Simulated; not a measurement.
Effect of the nuclear size on neutral radium, [Rn] 7s2. Method: Dirac Kohn-Sham, PBE, spin-unpolarised, spherical densities, finite nucleus; Fermi nuclear charge, rms radius 5.7211 fm; computed with a radial shooting solver on a logarithmic mesh with Libxc functionals. The rms radius is varied about that value; shifts are against it.

[
 {"rms radius (fm)": "4.7313", "total energy shift (eV)": "-78.7", "density at nucleus (e/bohr^3)": "4.885e+06", "1s1/2 shift (meV)": "-30900", "2s1/2 shift (meV)": "-4980", "5p1/2 shift (meV)": "0.820", "6s1/2 shift (meV)": "-10.9", "6p1/2 shift (meV)": "1.82", "7s1/2 shift (meV)": "-0.525", "7p1/2 (empty) shift (meV)": "0.622"},
 {"rms radius (fm)": "5.5037", "total energy shift (eV)": "-17.9", "density at nucleus (e/bohr^3)": "4.523e+06", "1s1/2 shift (meV)": "-7020", "2s1/2 shift (meV)": "-1130", "5p1/2 shift (meV)": "0.184", "6s1/2 shift (meV)": "-2.48", "6p1/2 shift (meV)": "0.414", "7s1/2 shift (meV)": "-0.120", "7p1/2 (empty) shift (meV)": "0.141"},
 {"rms radius (fm)": "5.7211", "total energy shift (eV)": "0", "density at nucleus (e/bohr^3)": "4.434e+06", "1s1/2 shift (meV)": "0.000", "2s1/2 shift (meV)": "0.000", "5p1/2 shift (meV)": "0.000", "6s1/2 shift (meV)": "0.000", "6p1/2 shift (meV)": "0.000", "7s1/2 shift (meV)": "0.000", "7p1/2 (empty) shift (meV)": "0.000"},
 {"rms radius (fm)": "6.03", "total energy shift (eV)": "26.1", "density at nucleus (e/bohr^3)": "4.317e+06", "1s1/2 shift (meV)": "10200", "2s1/2 shift (meV)": "1650", "5p1/2 shift (meV)": "-0.264", "6s1/2 shift (meV)": "3.60", "6p1/2 shift (meV)": "-0.602", "7s1/2 shift (meV)": "0.174", "7p1/2 (empty) shift (meV)": "-0.206"},
 {"rms radius (fm)": "6.8024", "total energy shift (eV)": "94.1", "density at nucleus (e/bohr^3)": "4.058e+06", "1s1/2 shift (meV)": "36900", "2s1/2 shift (meV)": "5950", "5p1/2 shift (meV)": "-0.936", "6s1/2 shift (meV)": "13.0", "6p1/2 shift (meV)": "-2.17", "7s1/2 shift (meV)": "0.627", "7p1/2 (empty) shift (meV)": "-0.742"}
]

Slopes of the eigenvalues against <r^2> in GHz/fm^2, as finite differences over the two radii next to the reference (eigenvalue slopes, not the field-shift constants of lines): 1s1/2 686000, 2s1/2 111000, 5p1/2 -17.8, 6s1/2 242, 6p1/2 -40.5, 7s1/2 11.7, 7p1/2 (empty) -13.8.

Cost: 5 timed runs behind this needed 0.15 to 0.17 s of wall time each (median 0.16 s), on one thread (processor not recorded).
